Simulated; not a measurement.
Reaction (formal exchange of groups at the Se–Zn bond): `[CH3][Zn][Se]C(F)(F)F` + HBr → `FC(F)(F)[SeH]` + `[CH3][Zn][Br]`

Computed with an electronic-structure code on PBE0-D4/def2-TZVP structures; ΔE is electronic, products minus reactants. CCSD(T)/CBS adds triple-zeta CCSD(T) − MP2 to the extrapolated MP2 energy (def2 sets, frozen cores). Functionals use def2-TZVPP. For Br, Se outer-core shells are correlated without core-valence functions, which leaves a few kJ/mol of doubt a bond. Scalar relativity is left out up to krypton. One conformer a species, not always the lowest.

`[CH3][Zn][Se]C(F)(F)F`:

Cartesian coordinates in Å:
```
C -1.631 -0.087 -1.816
Zn -0.456 -0.728 -0.421
Se 0.931 -1.565 1.243
C 1.569 0.222 1.725
F 2.811 0.445 1.297
F 1.567 0.395 3.043
F 0.796 1.197 1.195
H -1.105 -0.050 -2.772
H -2.497 -0.744 -1.920
H -1.984 0.917 -1.573
```

HBr:

Cartesian coordinates in Å:
```
Br 0.621 0.080 -0.335
H -0.621 -0.080 0.335
```

`FC(F)(F)[SeH]`:

```xyz
6

F    -1.000   -1.005   -0.967
C    -0.377   -0.301   -0.025
F     0.036   -1.142    0.920
F    -1.264    0.518    0.536
Se    1.104    0.664   -0.871
H     1.501    1.267    0.407
```

`[CH3][Zn][Br]`:

Cartesian coordinates in Å:
```
C 0.821 -0.103 -0.050
Zn -1.090 0.137 0.066
Br -3.316 0.416 0.201
H 1.078 -1.156 0.080
H 1.322 0.477 0.727
H 1.185 0.229 -1.023
```

```
             level  ΔE (eV)
           BLYP-D4    -0.38
           r2SCAN0    -0.45
RPA@PBE/def2-TZVPP    -0.39
     CCSD/def2-SVP    -0.39
```

(1) What does CCSD(T)/CBS give? (An estimate is asked.)

Largest T1 diagnostic among the species: 0.013.

## Answers

(1) The program gave: -0.40 eV. The listed levels differ from it by 0.02, -0.05, 0.01, 0.01 eV.

The D4 term adds +0.05 eV with B3LYP and +0.03 eV with PBE0; it sums over pairs of atoms, weighted by their polarisabilities, and B3LYP, whose exchange is more repulsive, gets the larger term. From PBE to PBE0 (25 % exact exchange), in def2-TZVPP and without D4, ΔE moves by −0.04 eV.

B3LYP here is the variant with VWN-RPA as its local correlation; programs differ in this.

Wall times of runs on species here (2 to 10 atoms): BLYP-D4/def2-TZVPP single point (4 runs), 0.44 to 6 s each on 2 to 4 threads; PBE0-D4/def2-TZVPP single point (4 runs), 0.5 to 14 s each on 2 to 4 threads; PBE0-D4/def2-TZVP relaxation (4 runs), 2.5 s to 3.2 min each on 2 to 4 threads, plus one NVIDIA H100 GPU for one of the runs; PBE0-D4/def2-TZVP vibrational analysis (4 runs), 3.5 s to 3.2 min each on 2 to 4 threads, plus one NVIDIA H100 GPU for one of the runs. They ran on various AMD EPYC and Arm Neoverse processors (where recorded). Some hosts and some GPUs were shared, and the program was a development build.
